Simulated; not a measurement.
Trial structure: H6S2Si2 (intended: SMILES S[SiH2][SiH2]S), all coordinates scaled by 1.20.

```xyz
10

S      2.9579     0.5305    -0.3514
Si     1.0201    -0.6273     0.8883
Si    -1.1396    -0.6856    -0.6964
S     -1.8099     1.7231    -1.3135
H      2.0900     1.9725    -0.4893
H      0.6416     0.2723     2.3581
H      1.4876    -2.2767     1.3056
H     -2.4716    -1.4681     0.1558
H     -0.7642    -1.5873    -2.1658
H     -2.0119     2.1467     0.3087
```
Charge 0, spin multiplicity 1.

Method: PBE0/def2-TZVP, restricted.

After 14 energy evaluations the energy has fallen by 135.7 kcal/mol and the intended bonds are there. Against the start: Newly counted as bonds: S1–H5 (1.69 → 1.35 Å), Si2–Si3 (2.68 → 2.34 Å), Si2–H6 (1.76 → 1.49 Å), Si2–H7 (1.76 → 1.49 Å), Si3–H8 (1.76 → 1.49 Å), Si3–H9 (1.76 → 1.48 Å), S4–H10 (1.69 → 1.34 Å). The end point (C1): minimum.

Final geometry:
Distances (Å): S1–Si2 2.139, S1–H5 1.347, Si2–Si3 2.342, Si2–H6 1.490, Si2–H7 1.486, Si3–S4 2.151, Si3–H8 1.488, Si3–H9 1.484, S4–H10 1.344; angles (°): Si2–S1–H5 93.4, S1–Si2–Si3 108.0, S1–Si2–H6 112.2, S1–Si2–H7 106.2, Si3–Si2–H6 109.3, Si3–Si2–H7 112.9, H6–Si2–H7 108.2, Si2–Si3–S4 108.6, Si2–Si3–H8 112.5, Si2–Si3–H9 111.0, S4–Si3–H8 110.8, S4–Si3–H9 104.1, H8–Si3–H9 109.4, Si3–S4–H10 94.9.

Bonds are judged by distance (1.2 times the sum of covalent radii, 1.32 for bridging hydrogen, 1.5 where pieces are held stiffly; atoms across a flat four-ring of two O, N, S or halogen bridges, and doubly bridged s-block atoms, are not joined).
